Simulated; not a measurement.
Results of a calculation; reference values are marked as such.
Code: a radial shooting solver on a logarithmic mesh with Libxc functionals. Model: scalar-relativistic Kohn-Sham, LDA (Slater exchange, Perdew-Wang correlation), spin-unpolarised, spherical densities, finite nucleus; Fermi nuclear charge, rms radius of each element as measured or else 0.836 A^(1/3) + 0.57 fm. Response by self-consistent Sternheimer equations with the Hartree and adiabatic LDA kernel, the relativistic mass of each level held fixed and spin-orbit coupling left out. For heavy and open-shell atoms this level of theory can miss by tens of per cent. Rank Ru+, S, Np, Bk+, Os, Cm3+, Md, Ne3+ (NIST ground configurations) by static dipole polarisability, largest first.

Answer. Np 143.6, Md 105.2, Bk+ 52.01, Os 49.90, S 21.61, Ru+ 16.79, Cm3+ 8.687, Ne3+ 0.6345 bohr^3.

Timing: 8 timed runs behind this took 0.12 to 1.1 s of wall time each (median 0.77 s), on one thread (processor not recorded).
